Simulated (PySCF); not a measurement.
# Unknown compound

The spectra below were simulated for a compound C₄H₉FSi.

1H NMR (400 MHz, computed): δ 4.50 (m, 1H), 3.78 (s, 3H), 1.36 (s, 3H), 0.60 (m, 1H), 0.56 (m, 1H).

13C{1H} NMR (computed): δ 78.8 (CH), 17.8 (CH2), 16.9 (CH3), 6.2 (C).

PySCF calculation with geometry: GFN2-xTB and NMR shieldings at PBE0/pcSseg-1/GIAO; no relativistic terms, gas phase, single conformer, equivalent nuclei averaged.

Scale: 1H (σref 31.72), 13C (σref 186.93) vs TMS (reference shieldings calculated alike).

Which of these isomers gave the spectra?
A. C/C([SiH3])=C\CF
B. C[Si@H]1C[C@@H](F)C1
C. C[C@@]1([SiH3])C[C@H]1F

Results:

C. 

1. Rings plus π bonds: 1 (1 ring in the answer).
2. 4 carbon signals for 4 carbons: no two carbons are equivalent.
3. Carbon types of the structure: 1 × C, 1 × CH, 1 × CH2, 1 × CH3, leaving 3 H on heteroatoms.
4. δC 78.8, 17.8, 6.2: three-membered-ring carbon.
5. δC 16.9: methyl carbon; aliphatic region, no heteroatom directly attached.
6. δH 4.50, 0.60, 0.56: hydrogen on a three-membered-ring carbon.
7. δH 3.78: hydrogen on a silicon bonded to C.
8. δH 1.36: hydrogen on a methyl carbon.

The others: C/C([SiH3])=C\CF would give 4 signals for carbon-bound and other non-exchanging H, not 5; C[Si@H]1C[C@@H](F)C1 would give 3 carbon signals, not 4.

Splittings by 19F in the carbon and heteronuclear signals aren't shown, as no couplings were computed. Shifts are as computed. Against solution values, carbons near 30 ppm lie about +3 ppm off and those near 130 ppm about +5 ppm. Of 1313 compounds with measured shifts, 239 miss one by over three times the rms of a fit or turn the order of signals round; such compounds aren't used in these exercises. Multiplicities follow the n + 1 count of equivalent neighbours, as no J values were calculated; m marks all less simple cases, F and P coupling included.

Timing: 3 timed runs behind this (PBE0/pcSseg-1 NMR shielding; inputs of 15 atoms) needed 16 to 36 s of wall time each, on one thread of various Arm Neoverse and Intel Xeon processors. The hosts were shared with other jobs, which can slow a run.
